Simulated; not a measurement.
Species: Cn. Configuration: [Rn] 5f14 6d10 7s2 (a chosen configuration; the ground configuration is not known). Calculated with a radial shooting solver on a logarithmic mesh with Libxc functionals: scalar-relativistic Kohn-Sham, PBE, spin-polarised, spherical densities, finite nucleus; Fermi nuclear charge, rms radius 6.07 fm (estimated from 0.836 A^(1/3) + 0.57 fm).

Local quantities along the radius. ELF = 1/(1 + alpha^2) is the electron localisation function; alpha = (tau - tau_W)/tau_unif compares the Pauli kinetic energy density with that of the uniform gas (summed over spins). tau is taken from the large components.

r (bohr)	ELF	alpha
0.0007114	1.000	0.01361
0.0009719	1.000	0.01745
0.001328	0.999	0.02335
0.001814	0.999	0.03304
0.002478	0.997	0.05020
0.003386	0.993	0.08354
0.004588	0.977	0.1528
0.006268	0.908	0.3187
0.008564	0.668	0.7048
0.0117	0.376	1.290
0.01598	0.375	1.291
0.02184	0.626	0.7732
0.02983	0.756	0.5683
0.04043	0.600	0.8173
0.05523	0.348	1.369
0.07546	0.570	0.8684
0.1031	0.673	0.6969
0.1408	0.355	1.348
0.1924	0.574	0.8615
0.2628	0.663	0.7130
0.3562	0.295	1.547
0.4866	0.607	0.8048
0.6648	0.562	0.8833
0.9083	0.440	1.129
1.241	0.546	0.9112
1.695	0.524	0.9525
2.316	0.466	1.070
3.139	0.327	1.433
4.288	0.104	2.938
5.858	0.009	10.57
8.003	0.000	81.70

On this mesh the ELF has minima near r = 0.014, 0.055, 0.14, 0.36, 0.91 bohr, which separate the shells, and maxima near 0.030 (0.76), 0.089 (0.68), 0.22 (0.70), 0.57 (0.64), 1.4 (0.55).

Self-consistent cycle (total energy in hartree, residual of the potential): 1: -46909.29896, 2e+01; 2: -46913.47717, 1e+01; 3: -46910.27155, 2e+00; 4: -46909.06747, 2e-01; 5: -46909.06862, 2e-02; 6: -46909.07394, 1e-02; 7: -46909.07377, 6e-03; 8: -46909.07369, 5e-04; 9: -46909.07371, 2e-04; 10: -46909.07371, 1e-05; 11: -46909.07371, 7e-06; 12: -46909.07371, 1e-07; 13: -46909.07371, 2e-08; 14: -46909.07371, 8e-10.

Run time: the calculation behind this took 0.52 s on one thread (processor not recorded).
